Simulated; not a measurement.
Dispersion coefficients C6 (hartree bohr^6) between ground-configuration atoms and ions, from the Casimir-Polder integral (3/pi) of alpha_A(iw) alpha_B(iw). All-electron calculation, scalar-relativistic Kohn-Sham, LDA (Slater exchange, Perdew-Wang correlation), spin-polarised, spherical densities, finite nucleus; open shells are filled with parallel spins first (spin-orbit coupling, left out, can overturn this in heavy ions); Fermi nuclear charge, rms radius of each element as measured or else 0.836 A^(1/3) + 0.57 fm. Program: a radial shooting solver on a logarithmic mesh with Libxc functionals. Response by self-consistent Sternheimer equations with the Hartree and adiabatic LDA kernel, the relativistic mass of each level held fixed and spin-orbit coupling left out. For heavy and open-shell atoms this level of theory can miss by tens of per cent.

C6,Ni,Cu,Lu+,At3+,He+,Ac+
Ni,343.8,,,,,
Cu,292.8,249.7,,,,
Lu+,430.5,366.9,539.4,,,
At3+,140.0,119.4,176.3,76.69,,
He+,4.862,4.174,6.159,3.012,0.1251,
Ac+,679.3,579.9,851.3,269.8,9.328,1350

Static polarisabilities (bohr^3): Ni ([Ar] 3d8 4s2) 43.91, Cu ([Ar] 3d10 4s1) 39.11, Lu+ ([Xe] 4f14 6s2) 55.40, At3+ ([Hg] 6p2) 11.05, He+ (1s1) 0.3265, Ac+ ([Rn] 7s2) 95.85. The combination rule 2 Ca Cb / ((alpha_b/alpha_a) Ca + (alpha_a/alpha_b) Cb) gives 579.9 for Cu-Ac+, against 579.9 from the integral.

Timing: 6 timed runs behind this took 0.16 to 5.1 s of wall time each (median 2.7 s), on one thread (processor not recorded).
